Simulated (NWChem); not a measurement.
System: C$_{2}$H$_{5}$NOSi; SMILES CC1=N[SiH2]O1

The following NWChem deck was run.

```
start job
memory heap 200 mb stack 900 mb global 1100 mb
geometry units angstroms noautoz
  C      0.004533     2.190411    -0.000168
  C      0.104526     0.701680     0.001336
  N      1.154225    -0.052892     0.008504
  Si    -0.022219    -1.375489    -0.000603
  O     -1.099925    -0.013117    -0.007242
  H     -0.566570     2.525728     0.872618
  H      1.002869     2.630361     0.016431
  H     -0.536098     2.525488    -0.892350
  H     -0.122131    -2.211068    -1.221143
  H     -0.140216    -2.213215     1.216855
end
basis spherical
  * library def2-tzvp
end
dft
  xc xpbe96 cpbe96
  iterations 150
  semidirect filesize 400000000
  mulliken
end
task dft energy
```

Structure relaxed at the B3LYP/6-31G* (spherical d) level.

Question: Give the results of this calculation. (PBE/def2-TZVP.) Quantities: energy (Ha); highest occupied level (eV); orbital gap (eV); dipole (D).

Answer: 
```yaml
energy (Ha): -498.41
highest occupied level (eV): -6.24
orbital gap (eV): 4.92
dipole (D): 0.93
```
